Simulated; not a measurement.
The numbers below are computed, except where a source is named.
Ir III, 75 electrons, occupied as [Kr] 4d10 4f14 5s1 5p6 5d7 6s1 (not the ground configuration). Code: a radial shooting solver on a logarithmic mesh with Libxc functionals. Model: scalar-relativistic Kohn-Sham, PBE, spin-polarised, spherical densities, point nucleus; open shells are filled with parallel spins first (spin-orbit coupling, left out, can overturn this in heavy ions).

Normalised radial functions P(r) = r R(r), r in bohr:

r,4f up,4f down,5d down
0.0008781,0.0000,0.0000,0.0000
0.001022,0.0000,0.0000,0.0000
0.00119,0.0000,0.0000,0.0000
0.001374,0.0000,0.0000,0.0000
0.0016,0.0000,0.0000,0.0000
0.001863,0.0000,0.0000,0.0000
0.002151,0.0000,0.0000,0.0001
0.002504,0.0000,0.0000,0.0001
0.002915,0.0000,0.0000,0.0001
0.003394,0.0000,0.0000,0.0002
0.00392,0.0000,0.0000,0.0003
0.004563,0.0000,0.0000,0.0004
0.005312,0.0000,0.0000,0.0006
0.006135,0.0000,0.0000,0.0009
0.007142,0.0000,0.0000,0.0014
0.008314,0.0001,0.0001,0.0021
0.009602,0.0001,0.0001,0.0030
0.01118,0.0002,0.0002,0.0045
0.01301,0.0003,0.0003,0.0066
0.01503,0.0005,0.0005,0.0096
0.0175,0.0009,0.0009,0.0139
0.02037,0.0015,0.0015,0.0201
0.02352,0.0025,0.0025,0.0282
0.02738,0.0042,0.0042,0.0399
0.03188,0.0070,0.0071,0.0555
0.03682,0.0114,0.0114,0.0747
0.04286,0.0187,0.0188,0.1002
0.0499,0.0303,0.0304,0.1312
0.05763,0.0470,0.0472,0.1651
0.06709,0.0736,0.0739,0.2034
0.0781,0.1128,0.1132,0.2406
0.09092,0.1689,0.1696,0.2704
0.105,0.2418,0.2427,0.2843
0.1222,0.3433,0.3447,0.2747
0.1423,0.4724,0.4742,0.2316
0.1643,0.6189,0.6213,0.1550
0.1913,0.7932,0.7963,0.0381
0.2227,0.9757,0.9794,-0.1041
0.2572,1.1397,1.1439,-0.2419
0.2995,1.2832,1.2876,-0.3613
0.3486,1.3748,1.3793,-0.4225
0.4026,1.3989,1.4033,-0.4041
0.4687,1.3532,1.3570,-0.2954
0.5456,1.2408,1.2435,-0.1053
0.6302,1.0875,1.0881,0.1245
0.7336,0.8964,0.8942,0.3819
0.854,0.6975,0.6924,0.6138
0.9863,0.5194,0.5126,0.7782
1.148,0.3560,0.3490,0.8728
1.337,0.2264,0.2204,0.8817
1.544,0.1368,0.1321,0.8217
1.797,0.0736,0.0704,0.7074
2.092,0.0357,0.0339,0.5658
2.436,0.0154,0.0145,0.4200
2.813,0.0061,0.0058,0.2941
3.275,0.0020,0.0019,0.1848
3.812,0.0005,0.0005,0.1045
4.403,0.0001,0.0001,0.0543
5.125,0.0000,0.0000,0.0237
5.967,0.0000,0.0000,0.0087
6.891,0.0000,0.0000,0.0029
8.022,0.0000,0.0000,0.0007

4f up: eigenvalue -87.800 eV, 0 radial nodes, <r> = 0.534 bohr, 90 % of the charge inside 0.866 bohr. 4f down: eigenvalue -86.979 eV, 0 radial nodes, <r> = 0.531 bohr, 90 % of the charge inside 0.859 bohr. 5d down: eigenvalue -26.347 eV, 2 radial nodes at r = 0.200, 0.584 bohr, <r> = 1.56 bohr, 90 % of the charge inside 2.38 bohr.

Run time: the run behind this took 0.36 s on one thread (processor not recorded).
